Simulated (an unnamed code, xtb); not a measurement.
# Two structures of CH2Cl2Si2

We compare X, a singlet given by its coordinates, with Y, `[Si]=C[SiH](Cl)Cl`, a singlet. Both are isolated molecules in the gas phase, relaxed with r2SCAN-D4/def2-SVP; the shapes shown needn't be the lowest conformers.

X (Å):

```yaml
atoms:
  - { symbol: C, position_ang: [-0.2870, -0.2184, -1.3987] }
  - { symbol: Cl, position_ang: [-2.7866, 1.0086, -2.1785] }
  - { symbol: Cl, position_ang: [0.1662, 1.7061, -3.5087] }
  - { symbol: Si, position_ang: [-1.0459, -0.3422, -3.1486] }
  - { symbol: Si, position_ang: [-0.6610, 1.6500, -1.2485] }
  - { symbol: H, position_ang: [0.7928, -0.4486, -1.3762] }
  - { symbol: H, position_ang: [-0.8205, -0.8298, -0.6497] }
```

Close contacts (Å): C1–Si4 1.91, C1–Si5 1.91, Cl2–Si4 2.41, Cl2–Si5 2.41, Cl3–Si4 2.41, Cl3–Si5 2.41, C1–H6 1.10, C1–H7 1.10.

Y (Å):

```xyz
7

C    -1.7806    0.3088   -1.7634
Cl    0.8361    2.1243   -1.2844
Cl    0.5118    0.2559   -4.0248
Si   -2.4843   -0.9440   -0.8259
Si    0.0337    0.3577   -2.0113
H    -2.3287    1.1281   -2.2568
H     0.7196   -0.7667   -1.3259
```

**Question.** Estimate which is lower in electronic energy at CCSD(T)/def2-SVP + ΔMP2/def2-TZVPP, and by roughly how much.

**Answer.** The CCSD(T)/def2-SVP + ΔMP2/def2-TZVPP calculation puts structure Y lower, by 5.0 kcal/mol.

How the difference moves with the method:

```tsv
level	geometry	E(Y) − E(X) (kcal/mol)	departure from the last row (kcal/mol)	job, with rough time for the two
r2SCAN-D4/def2-SVP	r2SCAN-D4/def2-SVP	−1.3	+3.7	optimisation, 1.8 min
HF/def2-SVP	r2SCAN-D4/def2-SVP	−13.6	−8.6	part of the CCSD(T) run
MP2/def2-SVP	r2SCAN-D4/def2-SVP	−10.2	−5.3	part of the CCSD(T) run
CCSD(T)/def2-SVP	r2SCAN-D4/def2-SVP	−7.9	−2.9	single point
CCSD(T)/def2-SVP + ΔMP2/def2-TZVPP	r2SCAN-D4/def2-SVP	−5.0		single point, 46 s
```

The levels shown agree on the order. The largest departure from CCSD(T)/def2-SVP + ΔMP2/def2-TZVPP is that of HF/def2-SVP, 8.6 kcal/mol. Levels run at GFN2-xTB geometries aren't shown. The last row adds to CCSD(T) the change of the MP2 difference between the two basis sets, here +2.9 kcal/mol.

With harmonic frequencies from r2SCAN-D4/def2-SVP (ideal gas, rigid rotor, one conformer each, 298.15 K, 1 atm): on the last row, ΔE + ΔZPE = −6.5, ΔH = −6.3, ΔG = −8.0 kcal/mol.

The correlated steps freeze 21 core orbitals. Codes used: unnamed code; the last row on 1 thread of Arm Neoverse V2 on a shared host.

Run times: on one thread of Arm Neoverse V2. The machines were shared with other jobs. The unnamed code was a development build.
